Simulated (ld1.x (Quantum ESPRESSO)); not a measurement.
## Transferability test, RRKJ potential for tin

```
Element                 : tin
Generator               : ld1.x (Quantum ESPRESSO) 7.5
Type                    : norm-conserving RRKJ (Kleinman–Bylander form)
Functional              : PBE
Relativity              : scalar-relativistic
Frozen core             : [Ar] 3d10
Valence charge          : 22
Reference configuration : 4s2 4p6 4d10 5s2 5p2
Partial waves           : 4s (bound): rc 1.20 bohr; 4p (bound): rc 1.15 bohr; 4d (bound): rc 1.75 bohr
Local potential         : all-electron potential smoothed inside 1.00 bohr (lloc = -2)
Core correction         : none
```

Occupied shells without a wave of their own: 5p, 5s. They enter only through the test configuration that unscreens the potential.

Energies are relative to the spin-unpolarised reference configuration 4s2 4p6 4d10 5s2 5p2; without spin polarisation the order of configurations can differ from experiment.

```csv
valence configuration,charge,ΔE all-electron (eV),error AE − PS (meV)
4s2 4p6 4d10 5s2 5p1,+1,6.875,-50
4s2 4p6 4d10 5s2 5p0,+2,20.827,-134
4s2 4p6 4d10 5s1 5p0,+3,51.798,-752
4s2 4p6 4d10 5s0 5p0,+4,92.924,-1580
4s2 4p6 4d9 5s2 5p2,+1,32.691,+66
4s2 4p6 4d10 5s2 5p1.5,+0.5,2.616,-21
4s1 4p6 4d10 5s2 5p2,+1,142.185,-222
```

Levels in the configuration 4s2 4p6 4d10 5s2 5p0:

| level | all-electron (eV) | pseudo (eV) |
| --- | --- | --- |
| 4s | -151.385 | -151.482 |
| 4p | -107.153 | -107.245 |
| 4d | -43.208 | -43.295 |
| 5s | -26.091 | -26.611 |

The 5p, 5s levels have no wave, so the channel is fitted at the deeper level alone: the likely source of the large errors.

The potential misses its own reference levels by up to 0.4 eV.

Cost: the run behind this took 4.7 s of wall time on one thread (processor not recorded).
